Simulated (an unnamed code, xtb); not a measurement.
Isomers of C4H10GeS in order of energy

9 gas-phase structures of C4H10GeS, from a drawn sample of its isomers (lower ones may exist). Each was relaxed with GFN2-xTB; where two conformers were screened, the lower at r2SCAN-D4/def2-SVP//GFN2-xTB is listed:

A. `C[C]1(C)C[S][GeH2]1`, a singlet
B. `S[C@@H]1C[CH2][GeH2][CH2]1`, a singlet
C. `C1CS[CH2][GeH2][CH2]1`, a singlet
D. `C=CCC[S][GeH3]`, a singlet
E. `[CH3][Ge]1([CH3])[CH2]C[S]1`, a singlet
F. `C[S][GeH2][CH]1CC1`, a singlet
G. `[GeH3][S]CC1CC1`, a singlet
H. `C=C(C)[CH2][GeH2][SH]`, a singlet
I. `C[S][GeH]1[CH2]C[CH2]1`, a singlet

Question: Make a reasoned guess at their ranking by r2SCAN-D4/def2-SVP//GFN2-xTB single-point energy.

Answer: Calculated order at r2SCAN-D4/def2-SVP//GFN2-xTB: E (0.000), H (0.509), A (0.540), B (0.681), I (0.696), C (0.758), F (1.042), D (1.164), G (1.178) eV. Less than 1 kcal/mol parts H and A; B and I; D and G, so the order within those pairs means little.

Energies above the lowest of each column, in eV; the last columns are at r2SCAN-D4/def2-SVP geometries and were run for some of them only (a dash: not run or not comparable):

| structure | GFN2-xTB | HF/STO-3G | r2SCAN-D4/def2-SVP//GFN2-xTB | r2SCAN-D4/def2-SVP | CCSD(T)/def2-SVP + ΔMP2/def2-TZVPP |
| --- | --- | --- | --- | --- | --- |
| E | 0.328 | 0.000 | 0.000 | 0.000 | 0.000 |
| H | 0.222 | 1.757 | 0.509 | 0.508 | 0.621 |
| A | 0.000 | 0.735 | 0.540 | 0.573 | 0.704 |
| B | 0.558 | 0.541 | 0.681 | 0.709 | – |
| I | 0.617 | 0.770 | 0.696 | 0.722 | – |
| C | 0.773 | 0.479 | 0.758 | 0.784 | – |
| F | 0.575 | 1.476 | 1.042 | – | – |
| D | 0.560 | 1.959 | 1.164 | – | – |
| G | 0.273 | 1.695 | 1.178 | – | – |

CCSD(T)/def2-SVP + ΔMP2/def2-TZVPP puts E lowest of those it was run on; GFN2-xTB picks A. Flexible structures stand in one conformer each, not always the lowest. E keeps a small imaginary mode. A keeps a small imaginary mode. Frequencies (GFN2-xTB) were run for A, E, H alone. The ΔMP2 step shifts differences by up to 0.295 eV, which makes them less sure. ΔMP2 is the change of the MP2 energy from the smaller to the larger basis.

Over these structures GFN2-xTB departs from r2SCAN-D4/def2-SVP//GFN2-xTB by 0.296 eV on average once a common shift is removed. The r2SCAN-D4/def2-SVP//GFN2-xTB energy: about 2.5 s on a shared host (unnamed code, xtb 6.7.1).

Hardware used for the timed runs behind this: 4 threads of Arm Neoverse V1. The machines were shared with other jobs. The unnamed code was a development build.
